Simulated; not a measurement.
HClOSi, SMILES `O[Si]Cl` (lower singlet) (charge 0, multiplicity 1). This singlet lies 2.64 eV below the relaxed triplet at the level frozen-core CCSD(T)/cc-pVTZ.

Cartesian coordinates (Å):
```xyz
4

O     -1.0604     0.2034    -0.0030
Si     0.3377     1.0546    -0.0014
Cl     1.7659    -0.4988     0.0056
H     -1.0432    -0.7593    -0.0011
```
Charge 0, spin multiplicity 1.

### Question
Give the natural occupations of the active orbitals, the CASSCF energy and the corrected energy for frozen-core SC-NEVPT2@CASSCF(2e,2o)/cc-pVTZ // PBE0-D3(BJ)/def2-TZVP.

### Answer

- natural occupations = 1.92, 0.08
- CASSCF energy = -824.0355 Ha
- corrected energy = -824.5397 Ha
